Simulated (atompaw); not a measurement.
**Th: PAW (atompaw) pseudisation with PBEsol, scalar-relativistic reference atom.**

The input file (atompaw 4.2.0.5):

```
Th 90
GGA-PBESOL scalarrelativistic loggrid 2001 logderivrange -5 5 251
7 7 6 5 0 0
7 1 0
6 2 2
5 3 0
0 0 0
c
c
c
c
c
v
v
c
c
c
c
v
v
c
c
c
v
c
v
3
2.90 2.20 2.85 2.45
n
n
y
0.4
n
y
4
n
custom rrkj gramschmidtortho besselshape
bessel
1.95
2.90
2.90
2.90
2.75
2.75
2.90
2.90
PWSCFOUT
UPFDX 0.0125d0 UPFXMIN -7.d0 UPFZMESH 90.d0
END
```

Command:

```bash
atompaw < Th.input > Th.log
```

Output (summary file):

```
Completed calculations for Th (AE)

 Exchange-correlation type: GGA, Perdew-Burke-Ernzerhof modified (PBEsol)

 Radial integration grid is logarithmic
 r0 =   7.6967525E-05 h =   6.9270773E-03   n =      2001 rmax =   8.0000000E+01

 Scalar relativistic calculation

 AEatom converged in  33 iterations
   nz     =  90.00
   delta  =       9.554923598991E-14

 All Electron Orbital energies:
  n  l      occupancy      energy
  1  0      2.0000000E+00 -8.0869100E+03
  2  0      2.0000000E+00 -1.4995992E+03
  3  0      2.0000000E+00 -3.7583449E+02
  4  0      2.0000000E+00 -9.4466812E+01
  5  0      2.0000000E+00 -2.0817258E+01
  6  0      2.0000000E+00 -3.3777043E+00
  7  0      2.0000000E+00 -3.2690280E-01
  2  1      6.0000000E+00 -1.2544341E+03
  3  1      6.0000000E+00 -3.0742354E+02
  4  1      6.0000000E+00 -7.2110112E+01
  5  1      6.0000000E+00 -1.4000797E+01
  6  1      6.0000000E+00 -1.7161386E+00
  7  1      0.0000000E+00 -9.0286908E-02
  3  2      1.0000000E+01 -2.4621143E+02
  4  2      1.0000000E+01 -4.8981496E+01
  5  2      1.0000000E+01 -6.6787755E+00
  6  2      2.0000000E+00 -2.2805151E-01
  4  3      1.4000000E+01 -2.4212889E+01
  5  3      0.0000000E+00 -2.8213045E-01

 Total energy
   Total                    :   -52882.10254319735395

 ---
 Completed calculations for Th (SC)

 Exchange-correlation type: GGA, Perdew-Burke-Ernzerhof modified (PBEsol)

 Radial integration grid is logarithmic
 r0 =   7.6967525E-05 h =   6.9270773E-03   n =      2001 rmax =   8.0000000E+01

 Scalar relativistic calculation

 SCatom converged in   4 iterations
   nz     =  90.00
   delta  =       2.885436304099E-14

 Valence Electron Orbital energies:
  n  l      occupancy      energy
   6  0      2.0000000E+00 -3.3777043E+00
   7  0      2.0000000E+00 -3.2690280E-01
   6  1      6.0000000E+00 -1.7161386E+00
   7  1      0.0000000E+00 -9.0286906E-02
   6  2      2.0000000E+00 -2.2805151E-01
   5  3      0.0000000E+00 -2.8213045E-01

 Total energy
   Total                    :   -52882.10254325768619
   Valence                  :     -952.59127433739889

 PAW parameters:
       lmax =            3
         rc =    2.9178827772763016
        irc =         1523
   rc_shape =    2.2117117511508693
    rc_vloc =    2.8578697117431111
    rc_core =    2.4538945076279113
   Vloc: truncated form - Vps(r)=A.sin(qr)/r for r<rc
   Projector type: RRKJ pseudization + Gram-Schmidt ortho.
   Bessel compensation charge shape zeroed at   2.2117E+00

 Number of basis functions     8
 No.   n  nodes  l      Energy         Cp coeff         Occ
  1    6    5    0   -0.3377704E+01  0.1000000E+01  0.2000000E+01
  2    7    6    0   -0.3269028E+00  0.1827392E+01  0.2000000E+01
  3    6    4    1   -0.1716139E+01  0.1000000E+01  0.6000000E+01
  4    7    5    1   -0.9028691E-01  0.6109329E+00  0.0000000E+00
  5    6    3    2   -0.2280515E+00  0.1000000E+01  0.2000000E+01
  6  999    4    2    0.4000000E+00 -0.1923044E-02  0.0000000E+00
  7    5    1    3   -0.2821304E+00  0.1000000E+01  0.0000000E+00
  8  999    2    3    0.4000000E+01  0.1549654E-02  0.0000000E+00

 Eigenvalues of overlap operator (in the basis of projectors):
    1        5.87369796E-02
    2        1.12215661E-01
    3        2.10454663E-01
    4        1.17072791E+00
    5        3.42917713E+00
    6        1.05147742E+01
    7        1.14997756E+01
    8        5.34828906E+04

 Orbital leakage outside PAW augmentation regions
   orb  is_core?  %out_of_sphere
   1 0    T           0.00
   2 0    T           0.00
   3 0    T           0.00
   4 0    T           0.00
   5 0    T           0.00
   6 0    F           1.03
   7 0    F          81.39
   2 1    T           0.00
   3 1    T          -0.00
   4 1    T           0.00
   5 1    T           0.00
   6 1    F           6.30
   7 1    F          95.46
   3 2    T           0.00
   4 2    T           0.00
   5 2    T           0.01
   6 2    F          49.80
   4 3    T           0.00
   5 3    F           6.62

 Summary of PAW energies
   Total valence energy     :   -952.59137328518955
   Smooth energy            :     92.65588235935274
   One center               :  -1045.24725564454229
   Smooth kinetic           :     22.27890883816227
   Vloc energy              :     51.42116186559804
   Smooth exch-corr         :    -13.91599407390379
   One-center xc            :   -879.91423678482693
```

The run took about 17 s on one core of a shared server CPU.
